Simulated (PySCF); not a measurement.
PySCF was given this input:
```python
from pyscf import gto, scf, dft

mol = gto.M(
    atom='''
Ge   -0.000000   -0.000000    0.000000
H    -0.676467   -0.627685   -1.224443
H     0.649604   -0.613791    1.245846
H    -1.221361    0.658879    0.651930
H     1.248223    0.582596   -0.673333
''',
    basis='sto-3g',
    charge=1,
    spin=1,
    verbose=3,
)

mf = dft.UKS(mol)
mf.xc = 'tpss'
mf.kernel()
```

Question: Predict the total energy from PySCF with TPSS/STO-3G.

Answer: -2055.0897 Eh

Question: Give the nuclear repulsion energy at the level TPSS/STO-3G.

Answer: 45.4595 Eh

Question: Give the Mulliken (on the basis functions themselves) charges in atom order at the level TPSS/STO-3G.

Answer: Ge1 0.65, H2 0.09, H3 0.09, H4 0.09, H5 0.09

Question: What HOMO energy does TPSS/STO-3G give?

Answer: -14.67 eV

Question: Give the <S^2> at the level TPSS/STO-3G.

Answer: 0.751

These values belong to the state on which the SCF converged, which isn't shown to be the lowest.
